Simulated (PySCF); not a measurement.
Cost against size for one kind of job: GIAO PBE0/pcSseg-1 NMR shielding, non-relativistic, gas phase in PySCF; work: shieldings, charges and field gradients. Hardware: Arm Neoverse N1, one thread, no GPU, on a shared host. The host was shared with other jobs, so the times are rough. Peak memory is the resident size of the whole Python process, interpreter and libraries included.

```
                   species (SMILES)  atoms  electrons  basis functions  SCF cycles  wall time  peak memory
                    C/C([SiH3])=C\F     12         48              127          14       20 s     0.58 GiB
                        C=CC[SiH2]F     12         48              127          12       19 s     0.59 GiB
                       CN[SiH](N)NC     17         58              164          12          ?            ?
                    BN(C=C)[SiH2]NC     18         62              181          14       50 s     0.87 GiB
               C[SiH2]C#CC(F)(Cl)Cl     13         86              182          14          ?            ?
          [CH3][GeH2][Si@H](F)C(F)F     14         92              185          11          ?            ?
               C#C[Si@@H](Br)C#CCBr     12        118              211          13       77 s     0.88 GiB
O[Si@@H](CF)[Si@](F)([SiH3])O[SiH3]     19        106              231          14    1.7 min      1.0 GiB
              C=CC(=C)[Si@@H](P)COC     22         86              232          14       94 s      1.1 GiB
```

Problem. Estimate the withheld figures.

Solution. `CN[SiH](N)NC`: 37 s, 0.74 GiB; `C[SiH2]C#CC(F)(Cl)Cl`: 47 s, 0.81 GiB; `[CH3][GeH2][Si@H](F)C(F)F`: 53 s, 0.77 GiB.

Problem. With all rows, how does the wall time grow with the number of basis functions N?

Solution. A straight line through log(time) against log(N) has slope 2.7 between N = 127 and 232, and the rows scatter about it by a factor of about 1.0 (standard error of the fit). This is a fit to these rows, whose iteration counts differ, not the method's formal scaling.
